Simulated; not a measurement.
Results of a calculation; reference values are marked as such.
Species: the hassium ion Hs3+. Configuration: [Rn] 5f14 6d4 7s1. Code: a radial shooting solver on a logarithmic mesh with Libxc functionals. Model: Dirac Kohn-Sham, Slater X-alpha with alpha = 0.885, spin-unpolarised, spherical densities, point nucleus; open shells fill j = l - 1/2 first.

Radial electron density D(r) = 4 pi r^2 rho(r):

```
   r/bohr * D(r) (the largest magnitude, 217, reaches the edge; | marks zero)
 0.002157 |                              *
 0.002923 |                                     *
 0.003961 |                                           *
 0.005412 |                                               *
 0.007334 |                                              *
  0.00994 |                                           *
  0.01347 |                                        *
   0.0184 |                                          *
  0.02494 |                                                  *
   0.0338 |                                                      *
  0.04618 |                                                *
  0.06259 |                                             *
  0.08482 |                                                     *
   0.1159 |                                                 *
    0.157 |                                     *
   0.2128 |                                          *
   0.2908 |                                *
   0.3941 |                 *
   0.5341 |                *
   0.7296 |           *
   0.9889 |      *
     1.34 |  *
    1.831 |*
    2.481 *
    3.363 *
    4.594 *
    6.226 *
```

D(r) has 5 maxima, at r = 0.00610, 0.0325, 0.0934, 0.223, 0.513 bohr, and minima at 0.0141, 0.0573, 0.162, 0.444 bohr, inside which lie 2.20, 10.61, 30.35, 63.72 electrons.

The run behind this needed 0.17 s of wall time on one thread (processor not recorded).
